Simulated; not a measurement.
Values are calculated unless marked as measured or tabulated.
The curium ion Cm+, 95 electrons, occupied as [Hg] 5f7 6p5.75 7s2 6d0.25 (fractional occupations, a model configuration). Code: a radial shooting solver on a logarithmic mesh with Libxc functionals. Model: scalar-relativistic Kohn-Sham, PBEsol, spin-unpolarised, spherical densities, point nucleus.

Normalised radial functions P(r) = r R(r), r in bohr:

r              5p       6p       7s
0.002163   0.0220   0.0088   0.0417
0.002979   0.0361   0.0145   0.0468
0.004069   0.0579   0.0232   0.0499
0.005604   0.0925   0.0371   0.0491
0.007656   0.1427   0.0572   0.0419
0.01054    0.2143   0.0859   0.0251
0.0144     0.3010   0.1206  -0.0015
0.01968    0.3878   0.1553  -0.0354
0.0271     0.4337   0.1734  -0.0663
0.03702    0.3670   0.1462  -0.0724
0.05098    0.1168   0.0453  -0.0332
0.06965   -0.2738  -0.1113   0.0437
0.09592   -0.5822  -0.2326   0.1029
0.131     -0.4217  -0.1624   0.0593
0.179      0.2659   0.1172  -0.0773
0.2465     0.8417   0.3314  -0.1396
0.3368     0.4188   0.1178   0.0130
0.4638    -0.7850  -0.3646   0.1979
0.6336    -1.4523  -0.4328   0.0890
0.8726    -1.0729   0.1541  -0.2261
1.192     -0.4149   0.7795  -0.2922
1.629     -0.0827   0.8960   0.0343
2.243     -0.0070   0.5705   0.4679
3.064     -0.0002   0.2245   0.6360
4.22      0.0000   0.0493   0.4803
5.765     0.0000   0.0055   0.2138
7.939     0.0000   0.0002   0.0505
10.85     0.0000   0.0000   0.0057

5p: eigenvalue -255.89 eV, 3 radial nodes at r = 0.0564, 0.161, 0.379 bohr, <r> = 0.692 bohr, 90 % of the charge inside 0.984 bohr. 6p: eigenvalue -34.238 eV, 4 radial nodes at r = 0.0562, 0.159, 0.365, 0.816 bohr, <r> = 1.67 bohr, 90 % of the charge inside 2.40 bohr. 7s: eigenvalue -10.732 eV, 6 radial nodes at r = 0.0142, 0.0590, 0.152, 0.331, 0.695, 1.59 bohr, <r> = 3.43 bohr, 90 % of the charge inside 4.93 bohr.

The run behind this took 0.22 s of wall time on one thread (processor not recorded).
